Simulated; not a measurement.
Program: an electronic-structure code.

The input (input.yaml):

```yaml
crystal:
  periodic: [false, false, false]
  atoms:
    - { symbol: Zn, position_ang: [-0.030109, 0.0, 0.127276] }
    - { symbol: Cl, position_ang: [0.522374, 0.0, 2.201422] }
    - { symbol: Cl, position_ang: [0.152221, 0.0, -1.97658] }
    - { symbol: Br, position_ang: [-2.731662, 0.0, 0.894852] }
    - { symbol: H, position_ang: [-1.958523, 0.0, 2.10983] }
basis:
  gaussian: { orbitals: def2-SVP }
hamiltonian:
  xc: pbe0
neb:
  order_check: false
  images: 9
  f_tol: 0.05
  max_iterations: 8
  initial_path: linear
  final_atoms:
    - { symbol: Zn, position_ang: [-0.030109, 0.0, 0.127276] }
    - { symbol: Cl, position_ang: [0.522374, 0.0, 2.201422] }
    - { symbol: Cl, position_ang: [0.152221, 0.0, -1.97658] }
    - { symbol: Br, position_ang: [-2.731662, 0.0, 0.894852] }
    - { symbol: H, position_ang: [-1.958523, 0.0, 2.10983] }
```

Command:

```bash
$ dft run input.yaml --threads 2 --pin off --max-ram 3072MiB --backend cpu --events-out ev --progress --plain --runs-dir out
```

**Question.** What happens when this is run?

**Answer.** The program refused the input.

```
Error: invalid value for `neb.final_atoms`: is identical to crystal.atoms — the two endpoints must differ for a path to exist
```

The PBE0/def2-SVP path search behind this (5 atoms in its input) lasted 0.02 s of wall time on 2 threads of Intel Xeon 6975P-C (Granite Rapids). The host was shared, so the time is rough. The program was a development build.
